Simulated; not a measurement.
Species: the lawrencium ion Lr96+. Configuration: [He] 2s2 2p3.

Calculated with a radial shooting solver on a logarithmic mesh with Libxc functionals: non-relativistic Kohn-Sham, LDA (Slater exchange, Perdew-Wang correlation), spin-unpolarised, spherical densities, point nucleus; relativity is left out, which matters for an element this heavy.

Energy parts (eV):
| part | energy |
|---|---|
| total | -456632.87 |
| kinetic | 456609.69 |
| electron-nucleus | -925581.15 |
| Hartree | 15457.22 |
| exchange-correlation | -3118.64 |

Orbitals (lengths in bohr, moments of r in powers of bohr; <r^-3> diverges for s and p1/2; r(90%) holds 90 % of the orbital's charge):
| orbital | occ. | eigenvalue (eV) | r(90%) | <r^-3> |
|---|---|---|---|---|
| 1s | 2 | -138799.3 | 0.0260 | - |
| 2s | 2 | -33138.58 | 0.0909 | - |
| 2p | 3 | -32777.23 | 0.0802 | 42270 |
| 3s | 0 | -14427.95 | 0.196 | - |
| 3p | 0 | -14304.28 | 0.187 | 12130 |

The highest occupied level is 2p at -32777 eV. Summed over all electrons, <r^2> = 0.01793 bohr^2, which gives a Langevin (diamagnetic) susceptibility term of -0.0142 x 10^-6 cm^3/mol. The electron density at the nucleus is 7.712e+05 e/bohr^3. Virial ratio -V/T = 2.00005. The density falls to 0.001 e/bohr^3 at r = 0.24 bohr. For comparison, the ionisation energy in NIST's Atomic Spectra Database is 33900 eV (theoretical). In exact Kohn-Sham theory the highest level is minus the ionisation energy, but local and semilocal functionals leave it too shallow, through self-interaction and a potential that decays too fast; potentials with the right tail come closer.

Beside tabulated values, note that spin-unpolarised runs miss the spin-polarisation part of the exchange energy of open shells.

Run time: the run behind this took 0.03 s (wall time) on one thread (processor not recorded).
